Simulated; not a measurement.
`[SiH3][SiH]1[AlH][S]1` + `BN[SiH2]C` → `BN([SiH3])[SiH2]C` + `[AlH]1[SiH2][S]1` at 500 K and 1 bar (cleavage of the Si–Si bond).

Calculated with an electronic-structure code (gas phase, PBE0-D4/def2-TZVP geometries, no zero-point term in ΔE). CCSD(T)/CBS adds triple-zeta CCSD(T) − MP2 to the extrapolated MP2 energy (def2 sets, frozen cores). This one scheme is used for every species. Each species was taken in one conformer, which may not be the lowest.

```
                species  CCSD(T)/CBS energy (Eh)  H − E (kJ/mol)  S (J/(mol·K))
`[SiH3][SiH]1[AlH][S]1`              -1220.97997           162.0          428.1
            `BN[SiH2]C`               -411.50828           288.8          398.4
    `BN([SiH3])[SiH2]C`               -701.80462           342.7          468.7
     `[AlH]1[SiH2][S]1`               -930.69501           100.6          340.8
```

H − E and S are ideal-gas, rigid-rotor, harmonic terms from PBE0-D4/def2-TZVP, for one conformer and one mirror image of each species. 1 Eh = 2625.50 kJ/mol, R = 8.31446 J/(mol·K).

By hand: ΔE, ΔH, ΔS and ΔG.

ΔE = (-701.80462) + (-930.69501) − (-1220.97997) − (-411.50828) = -0.01138 Eh = -29.9 kJ/mol. Δ(H − E) = 342.7 + 100.6 − 162.0 − 288.8 = -7.5, so ΔH = -37.4 kJ/mol. ΔS = 468.7 + 340.8 − 428.1 − 398.4 = -17.0 J/(mol·K). ΔG = -37.4 − 500 × (-17.0)/1000 = -28.9 kJ/mol.

By hand: the equilibrium constant, and the temperature at which ΔG would vanish if ΔH and ΔS stayed fixed.

log₁₀ K = −ΔG/(RT ln 10) = 3.0. ΔG = 0 at ΔH/ΔS = 2200 K, though so small a ΔS makes that figure unsure.

ΔH outweighs TΔS. A doubt of 5 kJ/mol in ΔE shifts log₁₀ K by 0.5 here. Other conformers and mirror images would add mixing entropy, several J/(mol·K) or more a flexible species. Modes under 60 cm⁻¹, often nearly free rotors, make the harmonic entropy too high. These are equilibria of isolated gas molecules and say nothing of rates. Largest T1 diagnostic: 0.015 (customary marks: 0.02 for closed shells, 0.045 for open ones).

Wall-clock times of runs on species here (6 to 15 atoms): PBE0-D4/def2-TZVP relaxation (4 runs), 14 to 48 s each on 2 threads, plus one NVIDIA H100 GPU for one of the runs; PBE0-D4/def2-TZVP vibrational analysis (4 runs), 59 s to 3.8 min each on 2 threads, plus one NVIDIA H100 GPU for one of the runs. They ran on AMD EPYC 7R13 or Arm Neoverse V1 (where recorded). Some hosts and some GPUs were shared with other jobs. The program was a development build.
